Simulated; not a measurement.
Si I, 14 electrons, occupied as [Ne] 3s2 3p2.

All-electron calculation, scalar-relativistic Kohn-Sham, LDA (Slater exchange, VWN5 correlation), spin-polarised, spherical densities, finite nucleus; open shells are filled with parallel spins first; Fermi nuclear charge, rms radius 3.1224 fm. Program: a radial shooting solver on a logarithmic mesh with Libxc functionals.

Energy parts (hartree):
total: -288.85060
kinetic: 289.28106
electron-nucleus: -690.63324
Hartree: 132.13579
exchange-correlation: -19.63421

Orbitals (lengths in bohr, moments of r in powers of bohr; r(max) is where P^2 peaks):
orbital,occ.,eigenvalue (hartree),<1/r>,r(max)
1s up,1,-65.35056,13.59,0.07285
1s down,1,-65.34438,13.59,0.07284
2s up,1,-5.09365,2.570,0.4558
2s down,1,-5.08626,2.570,0.4559
2p up,3,-3.50936,2.458,0.3870
2p down,3,-3.50005,2.459,0.3872
3s up,1,-0.41842,0.6339,1.777
3s down,1,-0.36327,0.6315,1.770
3p up,2,-0.16987,0.4931,2.139
3p down,0,-0.12058,0.4723,2.168
4s up,0,-0.01498,0.1673,6.259
4s down,0,-0.00828,0.1420,7.012

The highest occupied level is 3p up at -4.622 eV. The spin density at the nucleus is -0.08924 e/bohr^3 (1s -0.08981, 2s -0.00453, 3s 0.00510). Summed over all electrons, <r^2> = 31.98 bohr^2, which gives a Langevin (diamagnetic) susceptibility term of -25.3 x 10^-6 cm^3/mol. The density falls to 0.001 e/bohr^3 at r = 4.43 bohr. The electron density at the nucleus is 1896 e/bohr^3 (large components only).

Cost: the calculation behind this took 0.12 s of wall time on one thread (processor not recorded).
